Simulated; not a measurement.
Vertical singlet–triplet gap (eV) of eight silicon and germanium compounds: PBE beside PBE0, computed with an electronic-structure code for isolated molecules in the bases named; differences from unrounded values. The eight are the first of their class met in an unordered collection, after screening for sound electronic states; none was chosen by its value. Functionals give these values as differences of separate SCF runs (ΔSCF), EOM-CCSD as a root; each molecule has one DFT geometry for both levels.

```
molecule                                                       basis  PBE0   PBE  difference
--------------------------------------------------------  ----------  ----  ----  ----------
Si(OH)3(SH) (H4O3SSi), SMILES [Si](O)(O)(S)O               def2-SVPD  5.82  5.59       -0.23
F2GeH4OSi, SMILES [SiH](F)([O][GeH3])F                     def2-SVPD  7.06  6.54       -0.52
silyloxysilylmethanol (CH₈O₂Si₂), SMILES OC[SiH2]O[SiH3]  def2-TZVPD  5.61  5.07       -0.53
C2H10ClNSi2, SMILES C[Si@H](Cl)[C@H](N)[SiH3]              def2-SVPD  5.62  5.28       -0.34
C2H8FNSi2, SMILES F[C@H]([SiH3])/N=C\[SiH3]                def2-SVPD  3.61  3.55       -0.06
Se(Br)(GeH3) (BrGeH3Se), SMILES [GeH3][Se]Br               def2-SVPD  2.05  1.97       -0.08
Si(F)2(Me)(NH2) (CH5F2NSi), SMILES C[Si](N)(F)F            def2-SVPD  6.69  6.53       -0.17
cyclobutylmethylsilane (C₅H₁₂Si), SMILES [SiH3]CC1CCC1     def2-SVPD  7.31  6.80       -0.51
```

PBE lies below PBE0 in 8 and above it in 0 of the eight; the mean signed difference is -0.31 and the largest -0.53 eV.
